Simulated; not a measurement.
Reaction (ligand exchange at a Ge–N bond): `[F][GeH]([Cl])[N]([SiH3])[SiH3]` + `C=N` → `C=[N][GeH]([F])[Cl]` + `[SiH3]N[SiH3]`

Isolated molecules relaxed with PBE0-D4/def2-TZVP; ΔE leaves out vibrations. CBS: MP2 limit from def2 TZ/QZ plus the TZ coupled-cluster correction, frozen cores. This one scheme is used for every species. Functionals use def2-TZVPP. B3LYP here is the variant with VWN-RPA as its local correlation; programs differ in this. For Ge outer-core shells are correlated without core-valence functions, which leaves a few kJ/mol of doubt a bond. Scalar relativity is left out up to krypton. Each species was taken in one conformer, which may not be the lowest.

`[F][GeH]([Cl])[N]([SiH3])[SiH3]`:

Z-matrix (Å, degrees):
```
Ge
Cl 1 2.135
N 1 1.810 2 111.4
F 1 1.730 2 106.0 3 -112.7
H 1 1.525 2 109.4 3 129.5
Si 3 1.747 1 120.4 2 -99.9
Si 3 1.739 1 119.1 2 73.6
H 6 1.488 3 105.3 1 172.2
H 6 1.483 3 111.6 1 -69.3
H 6 1.483 3 111.4 1 53.4
H 7 1.485 3 110.6 1 128.2
H 7 1.485 3 111.9 1 -110.3
H 7 1.489 3 106.7 1 9.1
```

`C=N`:

Z-matrix (Å, degrees):
```
C
N 1 1.261
H 1 1.096 2 124.9
H 1 1.092 2 118.8 3 -180.0
H 2 1.021 1 111.0 3 -0.0
```

`C=[N][GeH]([F])[Cl]`:

Cartesian coordinates in Å:
```
C 0.592 0.746 1.238
N 0.239 -0.413 0.893
Ge -0.496 -0.729 -0.757
F 0.605 -1.773 -1.576
Cl -0.616 1.054 -1.946
H 1.030 0.894 2.231
H 0.498 1.645 0.612
H -1.852 -1.423 -0.695
```

`[SiH3]N[SiH3]`:

Z-matrix (Å, degrees):
```
Si
N 1 1.726
H 1 1.490 2 112.6
H 1 1.484 2 107.4 3 119.9
H 1 1.489 2 110.9 3 -120.0
Si 2 1.726 1 128.9 3 -109.8
H 2 1.011 1 115.5 3 66.2
H 6 1.490 2 112.6 1 109.8
H 6 1.484 2 107.4 1 -10.1
H 6 1.488 2 110.9 1 -130.1
```

Is it downhill or uphill in electronic energy at CCSD(T)/CBS, and by how much? (An estimate is asked.)

The program gave: Uphill: ΔE = +0.23 eV.

What do these levels give: B3LYP-D4, CAM-B3LYP-D4, PBE-QIDH, SCS-MP2/def2-TZVPP, HF/def2-QZVPP, HF/CBS(def2)? (Best estimate.)

Computed: B3LYP-D4 0.16, CAM-B3LYP-D4 0.16, PBE-QIDH 0.19, SCS-MP2/def2-TZVPP 0.22, HF/def2-QZVPP 0.11, HF/CBS(def2) 0.11 eV.

Largest T1 diagnostic among the species: 0.012.

From PBE to PBE0 (25 % exact exchange), in def2-TZVPP and without D4, ΔE moves by +0.04 eV. Leaving LDA and LC-ωPBE aside and taking each functional with its dispersion term where it has one, the values, not all of them listed here, spread over 0.09 eV, from B2PLYP to BHLYP-D4. LDA lies +0.04 eV from PBE without D4.

Wall times of runs on species here (5 to 13 atoms): PBE0-D4/def2-TZVPP single point (4 runs), 0.8 to 29 s each on 2 to 4 threads, plus one NVIDIA H100 GPU for one of the runs; LC-wPBE/def2-TZVPP single point (3 runs), 1.6 to 13 s each on 2 to 4 threads, plus one NVIDIA H100 GPU for one of the runs; CCSD(T)/def2-TZVPP single point (4 runs), 2.5 to 39 s each on 2 to 4 threads, plus one NVIDIA H100 GPU for 2 of the runs; PBE0-D4/def2-TZVP vibrational analysis (4 runs), 11 s to 5.3 min each on 2 to 4 threads, plus one NVIDIA H100 GPU for one of the runs. They ran on AMD EPYC 7R13 or Intel Xeon 6975P-C (where recorded). Some hosts and some GPUs were shared, so the times are rough. The program was a development build.
